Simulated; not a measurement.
Saddle point of CH7NO2Si, closed shell (CH₅NOSi ([NH][C]([OH])[SiH3]) + H₂O → CH₅NOSi ([NH2][C]([O])[SiH3]) + H₂O; bonds formed: H1–O7, N5–H6; bonds broken: H1–O2, H6–O7), PBE0-D4/def2-TZVP structure:

```csv
atom,x (Å),y (Å),z (Å)
H1,-0.3037,-1.0811,-1.4773
O2,-0.2591,-1.2516,-0.2909
C3,0.0504,-0.0975,0.1846
Si4,0.2200,0.0020,2.0811
N5,0.2304,0.9136,-0.6185
H6,0.0321,0.4645,-1.8224
O7,-0.1951,-0.4650,-2.5389
H8,1.3130,-0.9024,2.5099
H9,-1.0632,-0.4123,2.6965
H10,0.5390,1.4050,2.4544
H11,0.4782,1.7943,-0.1960
H12,-1.0421,-0.3694,-2.9825
```

Energies are electronic, without zero-point energy. Barriers and step energies count from the start structure reached by relaxing down the imaginary mode; all methods use the PBE0-D4 structures, on which another method's saddle can fall below an end. Computed with an electronic-structure code (basis: def2-TZVPP, with def2-QZVPP for the basis limit); correlated methods freeze the cores. B3LYP uses VWN-RPA correlation. Extrapolation: Hartree–Fock as exp(−7.88 √X), correlation as X^−2.97.

```
      method  barrier (kJ/mol)  step energy (kJ/mol)
       SPW92              -1.4                 -31.5
      PBE-D4              25.6                 -38.8
     BLYP-D4                 ?                 -40.9
   r2SCAN-D4              31.1                 -40.2
      B97M-V              54.9                 -41.4
     PBE0-D4              38.6                 -38.9
    B3LYP-D4                 ?                 -40.9
  r2SCAN0-D4              41.6                 -39.8
    BHLYP-D4              62.2                 -41.7
CAM-B3LYP-D4              45.7                 -40.0
     wB97X-V              49.3                 -39.9
     wB97M-V              52.9                 -37.1
      B2PLYP              48.7                 -40.1
    PBE-QIDH                 ?                 -38.2
  RPA on PBE              52.4                 -33.9
          HF              99.8                 -47.4
         MP2              46.5                 -35.5
        CCSD              63.8                 -35.0
     CCSD(T)              55.2                 -33.5
```

(1) Fill in the withheld barriers. (An estimate is asked for; the value comes from the calculation.)

The T1 diagnostic stays at or below 0.016.

Answers

(1) Computed: PBE-QIDH 46.5; BLYP-D4 37.2; B3LYP-D4 46.0 kJ/mol. Each is the energy of the saddle less that of the start structure, by the same method.

For comparison, the barrier by CCSD(T) at an estimated basis limit (MP2 extrapolated from triple and quadruple zeta, plus CCSD(T) − MP2 in triple zeta) is 56.0 kJ/mol.

Labels in which every atom is bracketed show which atoms are joined, not bond orders.

For scale, one of the runs: CCSD(T)/def2-TZVPP, 264 basis functions, launched by `dft run in.yaml --threads 8 --pin off --events-out ev --progress --plain --max-ram 19148MiB`. Hardware: 8 CPU threads of an Intel Xeon 6975P-C, shared host. Wall time 23 s; peak host memory 7.3 GiB.
